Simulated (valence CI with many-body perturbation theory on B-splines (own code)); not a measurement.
E1 line list for Ac LVIII

Method: valence CI with perturbative core correlation (CI+MBPT): four valence electrons over a frozen Dirac-Fock core [Ar] 3d10, a basis of 11 s, 11 p, 10 d, 8 f, 5 g, 2 h functions for each j, with the one-electron correlation potential Σ1, the two-electron term Σ2, the three-electron term Σ3, Breit, model QED; selected CI, second order for the rest, scaled by the run's own slope (own B-spline code, finite nucleus).

The last digits are not significant, and no measured levels were compared; by estimate large intervals hold to a few tenths of a per cent, small ones and those within an open d or f shell to about a per cent. Among the levels kept, up to 450 cm⁻¹ of a level comes from second order outside the variational space, and about a tenth of that is noise between levels of different J, which matters for small intervals.

Lines 201 to 250 of 580 in falling wavelength, among levels below 9774.1 × 10³ cm⁻¹, chosen from the strongest by gf and those to the six lowest levels. Wavelengths and rates use the calculated energies. Electric multipoles are in the length gauge, E1 and E2 with the static RPA response of the core. Weak lines are less certain than strong ones. Lines between different terms over intervals too small for the method are left out, as are lines whose strength nearly cancels. Where a level lies close to another of its J and parity, the split of strength between their lines is uncertain. The highest levels of a list are the least certain.

Levels are named by their leading jj configuration (3d3/2^4 stands for four electrons in 3d with j = 3/2), which in mixed levels can hold well under half, so a name can repeat and another be missing. Letters in brackets count levels of one name in rising energy.

```csv
λ vac (nm),Upper,Lower,A (s⁻¹),S (a.u.) with core polarisation,S without
4.550,(4s 4p1/2 4p3/2 4d5/2) J=1 [c],(4s 4p1/2 4p3/2^2) J=1 [a],6.79e+11,9.48e-02,9.93e-02
4.550,(4s 4p1/2 4d5/2^2) J=4 [b],(4s 4p1/2 4p3/2 4d5/2) J=4 [c],2.61e+11,1.09e-01,1.15e-01
4.548,(4s 4p1/2 4p3/2 4d5/2) J=4 [b],(4s 4p1/2 4p3/2^2) J=3,4.09e+11,1.71e-01,1.79e-01
4.547,(4s 4p1/2 4d5/2^2) J=4 [a],(4s 4p1/2 4p3/2 4d5/2) J=3 [a],5.60e+11,2.34e-01,2.45e-01
4.547,(4s 4p1/2 4d3/2 4d5/2) J=2 [a],(4s 4p1/2 4p3/2 4d3/2) J=1 [a],2.45e+11,5.69e-02,5.96e-02
4.544,(4s^2 4d3/2 4d5/2) J=1,(4s^2 4p3/2 4d3/2) J=0,3.32e+11,4.61e-02,4.83e-02
4.543,(4s^2 4p1/2 4f5/2) J=2,(4s^2 4p1/2 4d3/2) J=1,2.95e+11,6.84e-02,7.14e-02
4.543,(4s^2 4d3/2 4d5/2) J=1,(4s^2 4p3/2 4d3/2) J=1,3.69e+11,5.13e-02,5.37e-02
4.538,(4s^2 4p1/2 4d5/2) J=2,(4s^2 4p1/2 4p3/2) J=1,6.68e+11,1.54e-01,1.61e-01
4.537,(4s 4p1/2 4p3/2 4d5/2) J=2 [b],(4s 4p1/2 4p3/2^2) J=3,1.63e+11,3.75e-02,3.93e-02
4.533,(4s 4p1/2 4d3/2 4d5/2) J=3 [d],(4s 4p1/2 4p3/2 4d3/2) J=2 [c],9.89e+10,3.18e-02,3.33e-02
4.531,(4s^2 4p3/2 4d5/2) J=1,(4s^2 4p3/2^2) J=0,7.76e+11,1.07e-01,1.12e-01
4.531,(4s 4p1/2 4p3/2 4f5/2) J=2 [c],(4s 4p1/2 4p3/2 4d3/2) J=1 [d],1.00e+11,2.30e-02,2.41e-02
4.527,(4s 4p1/2 4p3/2 4d5/2) J=3 [d],(4s 4p1/2 4p3/2^2) J=2 [b],1.04e+12,3.32e-01,3.47e-01
4.526,(4s 4p1/2 4d5/2^2) J=3 [a],(4s 4p1/2 4p3/2 4d5/2) J=2 [b],1.11e+11,3.55e-02,3.71e-02
4.524,(4s 4p1/2 4p3/2 4d5/2) J=2 [c],(4s 4p1/2 4p3/2^2) J=1 [a],4.26e+11,9.74e-02,1.02e-01
4.523,(4s 4p1/2 4d3/2 4d5/2) J=2 [d],(4s 4p1/2 4p3/2 4d3/2) J=1 [c],1.37e+11,3.14e-02,3.28e-02
4.522,(4p1/2^2 4p3/2 4d5/2) J=3,(4p1/2^2 4p3/2^2) J=2,1.03e+12,3.31e-01,3.46e-01
4.515,(4s 4p1/2 4d5/2^2) J=3 [a],(4s 4p1/2 4p3/2 4d5/2) J=4 [b],8.33e+10,2.65e-02,2.78e-02
4.515,(4s 4p1/2 4p3/2 4d5/2) J=2 [d],(4s 4p1/2 4p3/2^2) J=1 [b],8.74e+11,1.98e-01,2.08e-01
4.512,(4s 4p1/2 4p3/2 4d5/2) J=1 [b],(4s 4p1/2 4p3/2^2) J=0,4.46e+11,6.07e-02,6.36e-02
4.507,(4s 4p1/2 4p3/2 4f5/2) J=1 [c],(4s 4p1/2 4p3/2 4d3/2) J=0 [b],3.26e+11,4.42e-02,4.62e-02
4.507,(4s 4p1/2 4d3/2 4d5/2) J=1 [a],(4s 4p1/2 4p3/2 4d3/2) J=1 [a],3.79e+11,5.14e-02,5.38e-02
4.503,(4s 4p1/2 4d3/2 4d5/2) J=1 [a],(4s 4p1/2 4p3/2 4d3/2) J=0 [a],3.31e+11,4.47e-02,4.68e-02
4.499,(4s 4p1/2 4p3/2 4d5/2) J=3 [a],(4s 4p1/2 4p3/2^2) J=2 [a],5.75e+11,1.81e-01,1.89e-01
4.497,(4s 4p1/2 4p3/2 4f5/2) J=2 [d],(4s 4p1/2 4p3/2 4d3/2) J=1 [d],3.02e+11,6.79e-02,7.10e-02
4.487,(4s 4p3/2^2 4d5/2) J=2 [a],(4s 4p3/2^3) J=2,7.95e+11,1.77e-01,1.86e-01
4.484,(4s 4p1/2 4p3/2 4f7/2) J=4 [a],(4s 4p1/2 4p3/2 4d3/2) J=3 [b],2.14e+11,8.56e-02,8.95e-02
4.484,(4s 4p1/2 4p3/2 4d5/2) J=2 [d],(4s 4p1/2 4p3/2^2) J=2 [b],1.68e+11,3.73e-02,3.91e-02
4.473,(4s 4p1/2 4d3/2 4d5/2) J=2 [d],(4s 4p1/2 4p3/2 4d3/2) J=1 [b],1.90e+11,4.20e-02,4.39e-02
4.466,(4s 4p1/2 4d5/2^2) J=3 [b],(4s 4p1/2 4p3/2 4d5/2) J=3 [c],1.66e+11,5.11e-02,5.35e-02
4.465,(4s 4p1/2 4d5/2^2) J=3 [a],(4s 4p1/2 4p3/2 4d5/2) J=3 [b],2.44e+11,7.51e-02,7.86e-02
4.458,(4s 4p1/2 4p3/2 4f7/2) J=3 [c],(4s 4p1/2 4p3/2 4d3/2) J=2 [d],3.83e+11,1.17e-01,1.22e-01
4.458,(4s 4p1/2 4p3/2 4f5/2) J=3 [b],(4s 4p1/2 4p3/2 4d3/2) J=2 [c],3.69e+11,1.13e-01,1.18e-01
4.454,(4s 4p1/2 4p3/2 4d5/2) J=2 [d],(4s 4p1/2 4p3/2^2) J=1 [a],3.24e+11,7.07e-02,7.41e-02
4.451,(4s 4p1/2 4d5/2^2) J=0,(4s 4p1/2 4p3/2 4d5/2) J=1 [a],5.49e+11,2.39e-02,2.50e-02
4.449,(4s^2 4p3/2 4f5/2) J=3,(4s^2 4p3/2 4d3/2) J=2,7.28e+11,2.21e-01,2.31e-01
4.445,(4s 4p1/2 4d5/2^2) J=2 [b],(4s 4p1/2 4p3/2 4d5/2) J=2 [b],3.04e+11,6.59e-02,6.90e-02
4.439,(4s 4p1/2 4p3/2 4f5/2) J=1 [b],(4s 4p1/2 4p3/2 4d3/2) J=2 [c],2.10e+11,2.72e-02,2.85e-02
4.433,(4s^2 4p3/2 4f5/2) J=2,(4s^2 4p3/2 4d3/2) J=1,5.27e+11,1.13e-01,1.19e-01
4.428,(4s 4p1/2 4p3/2 4f5/2) J=3 [b],(4s 4p1/2 4p3/2 4d3/2) J=3 [b],8.61e+10,2.58e-02,2.70e-02
4.414,(4s 4p1/2 4p3/2 4d5/2) J=4 [c],(4s 4p1/2 4p3/2^2) J=3,6.77e+11,2.59e-01,2.71e-01
4.408,(4s^2 4p3/2 4d5/2) J=3,(4s^2 4p3/2^2) J=2,1.46e+12,4.33e-01,4.54e-01
4.407,(4s 4p1/2 4p3/2 4d5/2) J=3 [b],(4s 4p1/2 4p3/2^2) J=2 [a],3.78e+11,1.12e-01,1.17e-01
4.407,(4s^2 4p3/2 4f5/2) J=1,(4s^2 4p3/2 4d3/2) J=0,2.27e+11,2.87e-02,3.00e-02
4.404,(4s 4p1/2 4p3/2 4f5/2) J=2 [b],(4s 4p1/2 4p3/2 4d3/2) J=2 [c],3.09e+11,6.50e-02,6.81e-02
4.399,(4s 4p1/2^2 4d5/2) J=2,(4s 4p1/2^2 4p3/2) J=2,1.02e+11,2.13e-02,2.23e-02
4.388,(4s^2 4d5/2^2) J=2,(4s^2 4p3/2 4d5/2) J=2,7.35e+11,1.53e-01,1.61e-01
4.388,(4s 4p1/2 4p3/2 4f5/2) J=2 [b],(4s 4p1/2 4p3/2 4d3/2) J=1 [b],1.41e+11,2.93e-02,3.07e-02
4.386,(4s 4p3/2^2 4d5/2) J=2 [b],(4s 4p3/2^3) J=2,6.48e+11,1.35e-01,1.41e-01
```

The run behind this took 2.3 min of wall time on one thread of Arm Neoverse V2. The host was shared with other jobs.
